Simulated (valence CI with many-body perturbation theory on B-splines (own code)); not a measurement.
Th VIII: electric-dipole lines

Method: valence CI with perturbative core correlation (CI+MBPT): five valence electrons over a frozen Dirac-Fock core [Xe] 4f14 5d10, a basis of 11 s, 11 p, 10 d, 8 f, 5 g, 2 h functions for each j, with the one-electron correlation potential Σ1, the two-electron term Σ2, the three-electron term Σ3, Breit, model QED; selected CI, second order for the rest, scaled by the run's own slope (own B-spline code, finite nucleus).

No measured spectrum was set against this ion. As an estimate, levels hold to about 250 cm⁻¹ or 0.2 % of their energy and the worst to 1 %, as in measured heavy ions of charge 2 to 7; those with d or f electrons hold less well. Among the levels kept, up to 2300 cm⁻¹ of a level comes from second order outside the variational space, and about a tenth of that is noise between levels of different J, which matters for small intervals.

Lines 351 to 400 of 522 in falling wavelength, among levels below 407890 cm⁻¹, chosen from the strongest by gf and those to the six lowest levels. Wavelengths and rates use the calculated energies, so an error of 400 cm⁻¹ moves a line at 427.1 Å by 0.17 % and its rate by three times that or more. Electric multipoles are in the length gauge, E1 and E2 with the static RPA response of the core. Weak lines are less certain than strong ones. Lines between different terms over intervals too small for the method are left out, as are lines whose strength nearly cancels. Where a level lies close to another of its J and parity, the split of strength between their lines is uncertain. The highest levels of a list are the least certain.

Levels are named by their leading jj configuration (3d3/2^4 stands for four electrons in 3d with j = 3/2), which in mixed levels can hold well under half, so a name can repeat and another be missing. Letters in brackets count levels of one name in rising energy.

| λ vac (Å) | Upper | Lower | A (s⁻¹) | S (a.u.) |
| --- | --- | --- | --- | --- |
| 427.1 | (6s^2 6p3/2^2 6d5/2) J=3/2 | (6s^2 6p3/2^3) J=3/2 | 1.91e+10 | 2.94e+00 |
| 426.0 | (6s^2 6p1/2 6p3/2 6d5/2) J=3/2 [c] | (6s^2 6p1/2 6p3/2^2) J=5/2 | 3.70e+09 | 5.64e-01 |
| 424.8 | (5f7/2 6s 6p1/2^2 6p3/2) J=5/2 [b] | (5f7/2 6s^2 6p1/2^2) J=7/2 | 7.44e+09 | 1.69e+00 |
| 424.5 | (6s 6p1/2^2 6p3/2^2) J=1/2 | (6s^2 6p1/2^2 6p3/2) J=3/2 | 3.02e+09 | 2.28e-01 |
| 422.7 | (6s 6p1/2 6p3/2^3) J=3/2 | (6s^2 6p1/2 6p3/2^2) J=1/2 | 6.34e+09 | 9.45e-01 |
| 422.6 | (6s 6p1/2^2 6p3/2^2) J=3/2 | (6s^2 6p1/2^2 6p3/2) J=3/2 | 9.78e+09 | 1.46e+00 |
| 421.7 | (6s^2 6p1/2 6p3/2 6d5/2) J=5/2 [c] | (6s^2 6p1/2 6p3/2^2) J=5/2 | 1.86e+10 | 4.13e+00 |
| 421.1 | (6s^2 6p1/2 6p3/2 6d5/2) J=5/2 [b] | (6s^2 6p1/2 6p3/2^2) J=3/2 | 2.18e+10 | 4.83e+00 |
| 421.1 | (6s^2 6p1/2 6p3/2 6d5/2) J=1/2 | (6s^2 6p1/2 6p3/2^2) J=3/2 | 7.58e+09 | 5.59e-01 |
| 421.1 | (6s^2 6p3/2^2 6d5/2) J=7/2 | (5f7/2 6s^2 6p1/2^2) J=7/2 | 2.35e+07 | 6.94e-03 |
| 420.7 | (5f5/2 6s 6p1/2 6p3/2^2) J=5/2 [b] | (6s^2 6p3/2^3) J=3/2 | 1.32e+09 | 2.91e-01 |
| 419.7 | (6s^2 6p1/2 6p3/2 7s) J=5/2 | (5f5/2 6s^2 6p1/2^2) J=5/2 | 1.75e+08 | 3.82e-02 |
| 419.3 | (5f5/2 6s 6p1/2^2 6p3/2) J=3/2 [b] | (5f5/2 6s^2 6p1/2^2) J=5/2 | 5.81e+09 | 8.45e-01 |
| 418.8 | (6s^2 6p3/2^2 6d5/2) J=5/2 [b] | (6s^2 6p3/2^3) J=3/2 | 3.56e+10 | 7.75e+00 |
| 417.7 | (6s 6p1/2 6p3/2^3) J=1/2 | (6s^2 6p1/2 6p3/2^2) J=1/2 | 2.95e+10 | 2.12e+00 |
| 416.3 | (6s^2 6p3/2^2 6d5/2) J=9/2 | (5f7/2 6s^2 6p1/2^2) J=7/2 | 3.40e+07 | 1.21e-02 |
| 412.6 | (5f5/2 6s 6p1/2 6p3/2^2) J=1/2 [b] | (6s^2 6p3/2^3) J=3/2 | 1.05e+10 | 7.25e-01 |
| 412.6 | (6s^2 6p1/2 6p3/2 7s) J=3/2 [b] | (5f5/2 6s^2 6p1/2^2) J=5/2 | 1.62e+08 | 2.25e-02 |
| 412.2 | (5f5/2 6s 6p1/2^2 6p3/2) J=7/2 [a] | (6s^2 6p1/2 6p3/2^2) J=5/2 | 1.15e+09 | 3.17e-01 |
| 411.6 | (5f7/2 6s 6p1/2 6p3/2^2) J=5/2 | (6s^2 6p3/2^3) J=3/2 | 9.09e+08 | 1.88e-01 |
| 411.4 | (6s^2 6p1/2 6p3/2 6d5/2) J=3/2 [c] | (6s^2 6p1/2 6p3/2^2) J=3/2 | 7.77e+09 | 1.07e+00 |
| 410.3 | (5f7/2 6s 6p1/2^2 6p3/2) J=5/2 [b] | (5f5/2 6s^2 6p1/2^2) J=5/2 | 3.36e+08 | 6.88e-02 |
| 409.2 | (5f5/2 6s 6p1/2 6p3/2^2) J=3/2 [c] | (6s^2 6p3/2^3) J=3/2 | 2.29e+09 | 3.09e-01 |
| 407.9 | (5f5/2 6s 6p1/2^2 6p3/2) J=3/2 [a] | (6s^2 6p1/2 6p3/2^2) J=5/2 | 4.60e+09 | 6.17e-01 |
| 407.9 | (5f5/2 6s 6p1/2^2 6p3/2) J=5/2 [a] | (6s^2 6p1/2 6p3/2^2) J=5/2 | 3.82e+09 | 7.68e-01 |
| 407.8 | (5f5/2 6s^2 6p1/2 6d3/2) J=3/2 [b] | (6s^2 6p3/2^3) J=3/2 | 6.35e+08 | 8.51e-02 |
| 407.4 | (6s^2 6p1/2 6p3/2 6d5/2) J=5/2 [c] | (6s^2 6p1/2 6p3/2^2) J=3/2 | 1.42e+10 | 2.85e+00 |
| 406.0 | (5f5/2 6s^2 6p1/2 6d3/2) J=5/2 [b] | (6s^2 6p3/2^3) J=3/2 | 5.06e+09 | 1.00e+00 |
| 403.3 | (5f5/2 6s^2 6p1/2 6d5/2) J=5/2 | (6s^2 6p3/2^3) J=3/2 | 1.27e+09 | 2.46e-01 |
| 401.8 | (5f5/2 6s^2 6p1/2 6d5/2) J=3/2 | (6s^2 6p3/2^3) J=3/2 | 6.82e+08 | 8.74e-02 |
| 401.5 | (6s^2 6p3/2^2 6d3/2) J=5/2 | (5f5/2 6s^2 6p1/2^2) J=5/2 | 1.46e+08 | 2.80e-02 |
| 401.4 | (6s^2 6p3/2^2 6d3/2) J=3/2 | (5f5/2 6s^2 6p1/2^2) J=5/2 | 9.65e+07 | 1.23e-02 |
| 399.6 | (6s 6p1/2 6p3/2^3) J=3/2 | (6s^2 6p1/2 6p3/2^2) J=5/2 | 1.52e+10 | 1.91e+00 |
| 394.5 | (6s^2 6p3/2^2 6d3/2) J=7/2 | (5f5/2 6s^2 6p1/2^2) J=5/2 | 7.03e+07 | 1.70e-02 |
| 394.5 | (5f5/2 6s 6p1/2^2 6p3/2) J=3/2 [a] | (6s^2 6p1/2 6p3/2^2) J=3/2 | 3.10e+09 | 3.76e-01 |
| 394.4 | (5f5/2 6s 6p1/2^2 6p3/2) J=5/2 [a] | (6s^2 6p1/2 6p3/2^2) J=3/2 | 4.36e+07 | 7.93e-03 |
| 391.9 | (5f5/2 6s 6p1/2 6p3/2^2) J=5/2 [a] | (5f7/2 6s^2 6p1/2^2) J=7/2 | 1.60e+08 | 2.85e-02 |
| 391.7 | (5f7/2 6s 6p1/2^2 6p3/2) J=3/2 | (6s^2 6p1/2 6p3/2^2) J=1/2 | 5.87e+08 | 6.96e-02 |
| 391.6 | (5f7/2 6s 6p1/2^2 6p3/2) J=7/2 [a] | (6s^2 6p1/2 6p3/2^2) J=5/2 | 4.91e+07 | 1.16e-02 |
| 390.5 | (5f7/2 6s 6p1/2^2 6p3/2) J=5/2 [a] | (6s^2 6p1/2 6p3/2^2) J=5/2 | 1.23e+08 | 2.18e-02 |
| 386.7 | (6s 6p1/2 6p3/2^3) J=3/2 | (6s^2 6p1/2 6p3/2^2) J=3/2 | 1.48e+09 | 1.69e-01 |
| 385.2 | (5f5/2 6s^2 6p1/2 6d3/2) J=5/2 [a] | (5f7/2 6s^2 6p1/2^2) J=7/2 | 5.96e+07 | 1.01e-02 |
| 382.5 | (6s 6p1/2 6p3/2^3) J=1/2 | (6s^2 6p1/2 6p3/2^2) J=3/2 | 9.14e+09 | 5.05e-01 |
| 382.4 | (6s^2 6p3/2^2 6d5/2) J=5/2 [a] | (5f7/2 6s^2 6p1/2^2) J=7/2 | 5.45e+07 | 9.01e-03 |
| 381.0 | (6s^2 6p1/2 6p3/2 7s) J=1/2 | (6s^2 6p1/2 6p3/2^2) J=1/2 | 1.75e+10 | 9.57e-01 |
| 380.4 | (5f7/2 6s^2 6p1/2 6d3/2) J=9/2 [a] | (5f7/2 6s^2 6p1/2^2) J=7/2 | 4.67e+07 | 1.27e-02 |
| 379.6 | (5f5/2 6s 6p1/2 6p3/2^2) J=5/2 [a] | (5f5/2 6s^2 6p1/2^2) J=5/2 | 8.11e+08 | 1.31e-01 |
| 378.6 | (5f5/2 6s 6p1/2^2 6p3/2) J=3/2 [b] | (6s^2 6p1/2 6p3/2^2) J=1/2 | 6.86e+07 | 7.36e-03 |
| 378.1 | (5f7/2 6s^2 6p1/2 6d3/2) J=7/2 | (5f7/2 6s^2 6p1/2^2) J=7/2 | 6.05e+08 | 1.29e-01 |
| 375.5 | (5f5/2 6s 6p1/2 6p3/2^2) J=3/2 [b] | (5f5/2 6s^2 6p1/2^2) J=5/2 | 8.79e+08 | 9.19e-02 |

Cost: the calculation behind this took 16 min (wall time) on one thread of Intel Xeon at 2.3 GHz. The host was shared, so the time is rough.
